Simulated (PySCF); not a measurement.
**Identify the compound**

An unknown has the formula C4H9NOSi2. Its calculated NMR data are:

¹H NMR (400 MHz, computed): δ 5.08 (m, 1H), 4.76 (m, 1H), 4.50 (m, 1H), 4.43 (m, 1H), 4.23 (m, 1H), 1.80 (m, 1H), 1.46 (m, 1H), 0.96 (m, 1H), 0.85 (m, 1H).

¹³C{¹H} NMR (computed): δ 124.3 (C), 56.0 (CH2), 8.7 (CH2), 8.2 (CH2).

How the numbers were obtained: geometry from GFN2-xTB, GIAO PBE0/pcSseg-1 shieldings, in PySCF 2.14.0 with density-fitted response routines (one computed conformer, relativity neglected, isolated molecule).

References, each an isolated molecule treated in the same way: ¹H and ¹³C against TMS.

Choose the structure that fits.
A. N#C[C@H]1C[Si@@H](O[SiH3])C1
B. N#C[C@H]1CO[SiH2]C[SiH2]1
C. N#C[Si@H]1CC[SiH2]OC1

Results:

C. 

The formula gives 3 degrees of unsaturation (1 ring in the answer). 4 carbon signals for 4 carbons: no two carbons are equivalent. Carbon types of the structure: 1 × C, 3 × CH2, leaving 3 H on heteroatoms. δC 124.3: nitrile carbon; this is the usual window of a C≡N carbon, which has no attached hydrogen. δC 56.0: sp3 CH2 bonded to O and Si; the inductive effect lowers its shielding. δC 8.7, 8.2: sp3 CH2 bonded to Si; an electropositive neighbour leaves it electron-rich and shielded. δH 5.08, 4.76: hydrogen on a silicon bonded to C, O, in a 6-membered ring. δH 4.43, 4.23: hydrogen on an sp3 CH2 bonded to O and Si; its carbon carries O, hence the downfield position.

The others: N#C[C@H]1CO[SiH2]C[SiH2]1 has carbons computed at 122.6, 67.0, 13.8, -7.0, with a different DEPT pattern; N#C[C@H]1C[Si@@H](O[SiH3])C1 would give 3 carbon signals, not 4.

Shifts are as computed. Against solution values, carbons near 30 ppm lie about +3 ppm off and those near 130 ppm about +5 ppm. Of 1211 compounds with measured shifts, 218 miss one by over three times the rms of a fit or turn the order of signals round; such compounds aren't used in these exercises. No couplings were computed; multiplicities are counted from neighbouring protons, with m where these are inequivalent, close in shift, in a saturated or five-membered ring or joined by F or P, and br s for small geminal =CH2 splittings.

Run times: 3 timed runs behind this (PBE0/pcSseg-1 NMR shielding; inputs of 17 atoms) took 38 s to 2.2 min of wall time each, on one thread of Arm Neoverse V2 or Intel Xeon at 2.5 GHz. The hosts were shared with other jobs.
